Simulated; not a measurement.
The numbers below are computed, except where a source is named.
Th2+, configuration [Rn] 5f1 6d1. Code: a radial shooting solver on a logarithmic mesh with Libxc functionals. Model: Dirac Kohn-Sham, PBE, spin-unpolarised, spherical densities, finite nucleus; open shells are shared between the two j in proportion to 2j + 1; Fermi nuclear charge, rms radius 5.7848 fm.

Unscreened Slater integrals over Kohn-Sham orbitals (hartree). Large and small components are both included.

integral,value
"F0(5f7/2,5f7/2)",0.54556
"F2(5f7/2,5f7/2)",0.26268
"F4(5f7/2,5f7/2)",0.16795
"F6(5f7/2,5f7/2)",0.12196
"F0(5f7/2,6d5/2)",0.36799
"F2(5f7/2,6d5/2)",0.13956
"F4(5f7/2,6d5/2)",0.079724
"G1(5f7/2,6d5/2)",0.10620
"G3(5f7/2,6d5/2)",0.074621
"G5(5f7/2,6d5/2)",0.054881
"F0(5f7/2,5f5/2)",0.55313
"F2(5f7/2,5f5/2)",0.26660
"F4(5f7/2,5f5/2)",0.17056
"G2(5f7/2,5f5/2)",0.26637
"G4(5f7/2,5f5/2)",0.17045
"G6(5f7/2,5f5/2)",0.12382
"F0(5f7/2,6d3/2)",0.37880
"F2(5f7/2,6d3/2)",0.14773
"G3(5f7/2,6d3/2)",0.081499
"G5(5f7/2,6d3/2)",0.059733
"F0(6d5/2,6d5/2)",0.30906
"F2(6d5/2,6d5/2)",0.16515
"F4(6d5/2,6d5/2)",0.11035
"F0(6d5/2,5f5/2)",0.37007
"F2(6d5/2,5f5/2)",0.13743
"F4(6d5/2,5f5/2)",0.077747
"G1(6d5/2,5f5/2)",0.10050
"G3(6d5/2,5f5/2)",0.071390
"G5(6d5/2,5f5/2)",0.052701
"F0(6d5/2,6d3/2)",0.31455
"F2(6d5/2,6d3/2)",0.16784
"G2(6d5/2,6d3/2)",0.16755
"G4(6d5/2,6d3/2)",0.11198
"F0(5f5/2,5f5/2)",0.56099
"F2(5f5/2,5f5/2)",0.27085
"F4(5f5/2,5f5/2)",0.17344
"F0(5f5/2,6d3/2)",0.38108
"F2(5f5/2,6d3/2)",0.14570
"G1(5f5/2,6d3/2)",0.11146
"G3(5f5/2,6d3/2)",0.078231
"F0(6d3/2,6d3/2)",0.32042
"F2(6d3/2,6d3/2)",0.17115

Cost: the run behind this took 0.27 s of wall time on one thread (processor not recorded).
